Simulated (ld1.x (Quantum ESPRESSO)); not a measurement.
**Scattering properties, PAW potential for cadmium**

* Element: Cd
* Generator: ld1.x (Quantum ESPRESSO) 7.5
* Type: PAW
* Functional: PBE
* Relativity: scalar-relativistic
* Frozen core: [Ar] 3d10
* Valence charge: 20
* Reference configuration: 4s2 4p6 4d10 5s2 5p0
* Partial waves: 4s (bound): rcut 1.25, rcutus 1.70 bohr; 5s (bound): rcut 1.25, rcutus 1.70 bohr; 4p (bound): rcut 1.70, rcutus 2.10 bohr; 5p (bound, empty): rcut 1.70, rcutus 2.10 bohr; 4d (bound): rcut 1.20, rcutus 1.45 bohr; 4d channel at -0.3 Ry: rcut 1.20, rcutus 1.45 bohr
* Local potential: all-electron potential smoothed inside 1.45 bohr (lloc = -2)
* Core correction: Bessel-smoothed model core, default radius (core density twice the valence density)
* Augmentation charge: PSQ, inside the norm-conserving radii

The phase is arctan(r·u′/u) with u = r·R(r), unwrapped; energies in Ry, scanned from -10 to 5 Ry. A pole is an energy at which the radial function vanishes at the test radius. The pseudo phase is shifted by a multiple of π to meet the all-electron one at the reference energy, and phase errors are pseudo minus all-electron; the curves can meet again beyond the range given. Levels narrower than the energy grid can be missing from the lists of poles.

```json
{"channel": "s", "radius (bohr)": "2.31", "reference energy (Ry)": "-0.42", "poles, all-electron": "-7.76, 2.78", "poles, pseudo": "-7.76, 2.79", "unbroken range about the reference energy with phases within 0.05 rad": "the whole range", "phase error 1 Ry above the reference energy (rad)": "+0.000"}
{"channel": "p", "radius (bohr)": "2.31", "reference energy (Ry)": "-0.09", "poles, all-electron": "-4.87, 4.32", "poles, pseudo": "-4.87, 3.48", "unbroken range about the reference energy with phases within 0.05 rad": "below 2.9", "phase error 1 Ry above the reference energy (rad)": "-0.030"}
{"channel": "d", "radius (bohr)": "2.31", "reference energy (Ry)": "-0.86", "poles, all-electron": "-0.54", "poles, pseudo": "-0.54", "unbroken range about the reference energy with phases within 0.05 rad": "the whole range", "phase error 1 Ry above the reference energy (rad)": "-0.000"}
```

The ghost test of this file was not conclusive. Its overlap operator is not positive definite in a basis up to 400 Ry (lowest eigenvalue s -0.03), so the file is unfit for use: the generalised eigenproblem breaks down once the basis is large enough, and its test numbers describe a broken file.

Phases in the p channel:

```json
{"E (Ry)": "-10.00", "all-electron": "1.427", "pseudo": "1.427"}
{"E (Ry)": "-9.76", "all-electron": "1.425", "pseudo": "1.425"}
{"E (Ry)": "-9.52", "all-electron": "1.423", "pseudo": "1.423"}
{"E (Ry)": "-9.28", "all-electron": "1.421", "pseudo": "1.420"}
{"E (Ry)": "-9.04", "all-electron": "1.419", "pseudo": "1.418"}
{"E (Ry)": "-8.80", "all-electron": "1.416", "pseudo": "1.416"}
{"E (Ry)": "-8.56", "all-electron": "1.414", "pseudo": "1.413"}
{"E (Ry)": "-8.32", "all-electron": "1.411", "pseudo": "1.410"}
{"E (Ry)": "-8.08", "all-electron": "1.408", "pseudo": "1.407"}
{"E (Ry)": "-7.84", "all-electron": "1.405", "pseudo": "1.404"}
{"E (Ry)": "-7.60", "all-electron": "1.402", "pseudo": "1.401"}
{"E (Ry)": "-7.36", "all-electron": "1.398", "pseudo": "1.397"}
{"E (Ry)": "-7.12", "all-electron": "1.394", "pseudo": "1.393"}
{"E (Ry)": "-6.88", "all-electron": "1.390", "pseudo": "1.389"}
{"E (Ry)": "-6.64", "all-electron": "1.385", "pseudo": "1.384"}
{"E (Ry)": "-6.40", "all-electron": "1.380", "pseudo": "1.379"}
{"E (Ry)": "-6.16", "all-electron": "1.373", "pseudo": "1.372"}
{"E (Ry)": "-5.92", "all-electron": "1.365", "pseudo": "1.364"}
{"E (Ry)": "-5.68", "all-electron": "1.353", "pseudo": "1.352"}
{"E (Ry)": "-5.44", "all-electron": "1.334", "pseudo": "1.333"}
{"E (Ry)": "-5.20", "all-electron": "1.284", "pseudo": "1.282"}
{"E (Ry)": "-4.96", "all-electron": "-0.635", "pseudo": "-0.638"}
{"E (Ry)": "-4.72", "all-electron": "-1.696", "pseudo": "-1.697"}
{"E (Ry)": "-4.48", "all-electron": "-1.742", "pseudo": "-1.744"}
{"E (Ry)": "-4.24", "all-electron": "-1.763", "pseudo": "-1.764"}
{"E (Ry)": "-4.00", "all-electron": "-1.777", "pseudo": "-1.778"}
{"E (Ry)": "-3.76", "all-electron": "-1.789", "pseudo": "-1.790"}
{"E (Ry)": "-3.52", "all-electron": "-1.800", "pseudo": "-1.802"}
{"E (Ry)": "-3.28", "all-electron": "-1.811", "pseudo": "-1.813"}
{"E (Ry)": "-3.04", "all-electron": "-1.823", "pseudo": "-1.825"}
{"E (Ry)": "-2.80", "all-electron": "-1.836", "pseudo": "-1.838"}
{"E (Ry)": "-2.56", "all-electron": "-1.850", "pseudo": "-1.852"}
{"E (Ry)": "-2.32", "all-electron": "-1.866", "pseudo": "-1.868"}
{"E (Ry)": "-2.08", "all-electron": "-1.885", "pseudo": "-1.887"}
{"E (Ry)": "-1.84", "all-electron": "-1.906", "pseudo": "-1.908"}
{"E (Ry)": "-1.60", "all-electron": "-1.931", "pseudo": "-1.932"}
{"E (Ry)": "-1.36", "all-electron": "-1.960", "pseudo": "-1.962"}
{"E (Ry)": "-1.12", "all-electron": "-1.997", "pseudo": "-1.999"}
{"E (Ry)": "-0.88", "all-electron": "-2.043", "pseudo": "-2.044"}
{"E (Ry)": "-0.64", "all-electron": "-2.102", "pseudo": "-2.103"}
{"E (Ry)": "-0.40", "all-electron": "-2.182", "pseudo": "-2.182"}
{"E (Ry)": "-0.16", "all-electron": "-2.293", "pseudo": "-2.293"}
{"E (Ry)": "0.08", "all-electron": "-2.453", "pseudo": "-2.453"}
{"E (Ry)": "0.32", "all-electron": "-2.689", "pseudo": "-2.692"}
{"E (Ry)": "0.56", "all-electron": "-3.023", "pseudo": "-3.034"}
{"E (Ry)": "0.80", "all-electron": "-3.417", "pseudo": "-3.442"}
{"E (Ry)": "1.04", "all-electron": "-3.771", "pseudo": "-3.804"}
{"E (Ry)": "1.28", "all-electron": "-4.028", "pseudo": "-4.065"}
{"E (Ry)": "1.52", "all-electron": "-4.203", "pseudo": "-4.241"}
{"E (Ry)": "1.76", "all-electron": "-4.323", "pseudo": "-4.362"}
{"E (Ry)": "2.00", "all-electron": "-4.409", "pseudo": "-4.449"}
{"E (Ry)": "2.24", "all-electron": "-4.473", "pseudo": "-4.515"}
{"E (Ry)": "2.48", "all-electron": "-4.523", "pseudo": "-4.567"}
{"E (Ry)": "2.72", "all-electron": "-4.563", "pseudo": "-4.610"}
{"E (Ry)": "2.96", "all-electron": "-4.595", "pseudo": "-4.646"}
{"E (Ry)": "3.20", "all-electron": "-4.622", "pseudo": "-4.678"}
{"E (Ry)": "3.44", "all-electron": "-4.646", "pseudo": "-4.708"}
{"E (Ry)": "3.68", "all-electron": "-4.667", "pseudo": "-4.736"}
{"E (Ry)": "3.92", "all-electron": "-4.685", "pseudo": "-4.764"}
{"E (Ry)": "4.16", "all-electron": "-4.702", "pseudo": "-4.793"}
{"E (Ry)": "4.40", "all-electron": "-4.718", "pseudo": "-4.823"}
{"E (Ry)": "4.64", "all-electron": "-4.732", "pseudo": "-4.857"}
{"E (Ry)": "4.88", "all-electron": "-4.746", "pseudo": "-4.897"}
```

Cost: the calculation behind this took 2.6 s on one thread (processor not recorded).
